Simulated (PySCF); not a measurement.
Working out the ionisation energy of Po²⁺

Po²⁺ [Xe] 4f14 5d10 6s2 6p2 (3P) → Po³⁺ [Xe] 4f14 5d10 6s2 6p1 (2P). Calculation: PySCF 2.14, in aug-cc-pVDZ-PP with ECP60MDF (5s4p3d, 32 functions); scalar relativity through the core potential. Frozen: 5s2 5p6 5d10. Energies in hartree (1 hartree = 27.21139 eV):

```json
{"part": "UHF", "Po²⁺ (lower)": "-235.812152", "Po³⁺ (upper)": "-234.872573"}
{"part": "MP2 opposite-spin", "Po²⁺ (lower)": "-0.023682", "Po³⁺ (upper)": "-0.020582"}
{"part": "MP2 same-spin", "Po²⁺ (lower)": "-0.005084", "Po³⁺ (upper)": "-0.001643"}
```

Q: What does Hartree-Fock give?

A: (-234.872573) − (-235.812152) = 0.939579 hartree = 25.567 eV.

Q: What do MP2 and SCS-MP2 (6/5 opposite-spin, 1/3 same-spin) give?

A: The opposite-spin parts differ by 0.084 eV and the same-spin parts by 0.094 eV. MP2: 25.567 + (0.084) + (0.094) = 25.745 eV. SCS-MP2: 25.567 + 1.2 × (0.084) + (0.094)/3 = 25.699 eV.

Reference: 27.3 ± 0.7 eV (semi-empirical (NIST evaluation); NIST Atomic Spectra Database, ionization energies), between the lowest levels; spin-orbit coupling is absent from the calculation.

A double-zeta basis recovers only part of the correlation energy.

What remains against the reference includes basis incompleteness, the frozen core and correlation beyond second order.
